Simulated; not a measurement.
Values are calculated unless marked as measured or tabulated.
The protactinium ion Pa2+ inside a hard spherical wall (all orbitals vanish at R), configuration held at [Rn] 5f2 6d1 and not refilled when levels cross. Code: a radial shooting solver on a logarithmic mesh with Libxc functionals. Model: scalar-relativistic Kohn-Sham, r2SCAN, spin-unpolarised, spherical densities, finite nucleus; meta-GGA in the generalised Kohn-Sham scheme; Fermi nuclear charge, rms radius 5.6995 fm. Eigenvalues in eV, with the zero of energy where the potential of the charges vanishes at infinity; a dash marks a level that is unbound or too diffuse for the functional's potential to be trusted. A positive occupied level is held by the wall or, in an anion where self-interaction has pushed it up, behind a barrier. The pressure on the wall is -dE/dV.

R (bohr)  E (hartree)  kinetic (hartree)    e(6s)    e(6p)    e(5f)  e(7s, empty)    e(6d)  e(7p, empty)  pressure (GPa)
free      -27193.1313          31801.248  -59.449  -35.832  -14.590       -13.937  -13.625        -9.376               0
20        -27193.1313          31801.248  -59.449  -35.832  -14.590       -13.937  -13.625        -9.376        < 0.0001
15        -27193.1313          31801.248  -59.449  -35.832  -14.590       -13.937  -13.625        -9.376        < 0.0001
12        -27193.1313          31801.248  -59.449  -35.832  -14.590       -13.936  -13.625        -9.371        < 0.0001
10        -27193.1312          31801.248  -59.448  -35.831  -14.588       -13.933  -13.623        -9.329        0.000821
8         -27193.1308          31801.253  -59.419  -35.805  -14.561       -13.861  -13.592        -8.976          0.0284
7         -27193.1290          31801.268  -59.347  -35.740  -14.489       -13.645  -13.499        -8.286           0.161
3         -27191.3581          31811.048  -48.477  -23.330   -1.650        33.620    8.339        59.568             990
2.5       -27187.6984          31827.976  -35.379   -6.005   12.372        87.344   35.089        124.58            4710
1.5       -27116.7303          32087.644   148.60   224.31   141.75        604.54   322.31        698.75          245000

Cost: 10 timed runs behind this took 0.18 to 0.23 s of wall time each (median 0.22 s), on one thread of Arm Neoverse N1. The hosts were shared with other jobs, which can slow a run.
